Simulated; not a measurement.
V(en)(acac)2 (C12H22N2O4V). Total charge 0; quartet. Geometry PBE-D4/def2-SVP.

```csv
atom,x (Å),y (Å),z (Å)
V1,-0.090,0.009,0.052
N2,-0.937,1.225,1.687
C3,-2.401,1.055,1.656
C4,-2.735,-0.416,1.403
N5,-2.123,-0.845,0.132
H6,-0.531,0.919,2.583
H7,-0.665,2.205,1.539
H8,-2.909,1.405,2.584
H9,-2.782,1.669,0.813
H10,-2.287,-1.039,2.205
H11,-3.839,-0.565,1.437
H12,-2.660,-0.520,-0.684
H13,-2.050,-1.868,0.072
O14,1.645,0.944,0.270
C15,2.549,0.666,1.149
C16,3.773,1.557,1.119
C17,2.468,-0.381,2.101
C18,1.418,-1.325,2.208
C19,1.498,-2.430,3.240
O20,0.366,-1.339,1.455
H21,4.466,1.366,1.961
H22,4.323,1.403,0.165
H23,3.462,2.623,1.131
H24,3.314,-0.492,2.795
H25,2.350,-2.306,3.936
H26,1.599,-3.413,2.730
H27,0.553,-2.476,3.824
O28,-0.851,1.397,-1.168
C29,-1.020,1.276,-2.445
C30,-1.674,2.456,-3.132
C31,-0.616,0.151,-3.204
C32,0.054,-0.993,-2.701
C33,0.481,-2.089,-3.653
O34,0.349,-1.196,-1.460
H35,-1.906,2.258,-4.196
H36,-2.608,2.738,-2.601
H37,-1.003,3.341,-3.076
H38,-0.806,0.183,-4.286
H39,0.112,-1.932,-4.684
H40,0.124,-3.072,-3.279
H41,1.590,-2.150,-3.678
```

The 6-31G sets use Cartesian d functions. Single mean-field runs in def2-TZVP are fitted with def2-universal-jkfit.

Estimate the α-spin orbital energies around the gap (eV) with HF/6-31G, PBE-D4/def2-SVP, PBE-D4/def2-TZVP, r2SCAN-D4/def2-TZVP, PBE0-D4/def2-TZVP.


```csv
orbital,HF/6-31G,PBE-D4/def2-SVP,PBE-D4/def2-TZVP,r2SCAN-D4/def2-TZVP,PBE0-D4/def2-TZVP
HOMO−13,-13.21,-8.13,-8.28,-8.60,-9.76
HOMO−12,-12.71,-7.71,-7.88,-8.18,-9.33
HOMO−11,-12.36,-7.49,-7.66,-7.96,-9.09
HOMO−10,-11.99,-7.26,-7.37,-7.59,-8.61
HOMO−9,-11.70,-7.20,-7.31,-7.54,-8.59
HOMO−8,-11.53,-6.27,-6.49,-6.76,-8.01
HOMO−7,-11.50,-6.02,-6.25,-6.51,-7.77
HOMO−6,-10.71,-5.55,-5.75,-5.99,-7.19
HOMO−5,-10.49,-5.26,-5.47,-5.71,-6.91
HOMO−4,-8.53,-4.88,-5.08,-5.26,-6.14
HOMO−3,-8.39,-4.83,-5.03,-5.20,-6.08
HOMO−2,-7.35,-2.62,-2.84,-2.92,-3.82
HOMO−1,-7.06,-2.30,-2.51,-2.68,-3.74
HOMO,-6.92,-2.07,-2.28,-2.56,-3.62
LUMO,3.38,-1.19,-1.40,-1.39,-0.69
LUMO+1,3.40,-0.97,-1.20,-1.18,-0.41
LUMO+2,3.88,-0.14,-0.44,0.17,0.42
LUMO+3,3.90,0.45,0.04,0.68,1.07
LUMO+4,4.41,0.80,0.34,0.98,1.40
LUMO+5,4.63,0.90,0.52,1.23,1.40
β HOMO,-8.16,-4.74,-4.94,-5.14,-6.00
β LUMO,3.28,-1.53,-1.77,-1.46,-0.78
```

Timing: 5 timed runs behind this (inputs of 41 atoms) needed 13 to 19 s of wall time each (median 17 s), on one NVIDIA H100 GPU, with 2 threads of AMD EPYC 7R13. For example: PBE-D4/def2-TZVP single point, 15 s; PBE-D4/def2-SVP single point, 17 s; r2SCAN-D4/def2-TZVP single point, 18 s; PBE0-D4/def2-TZVP single point, 19 s. Launch command: `dft run in.yaml --threads 2 --pin off --events-out ev --progress --plain --max-ram 32768MiB --backend cuda --devices 0, --max-vram 18GiB`. Each time covers all that its run computed. The hosts and some GPUs were shared with other jobs. The program was a development build.
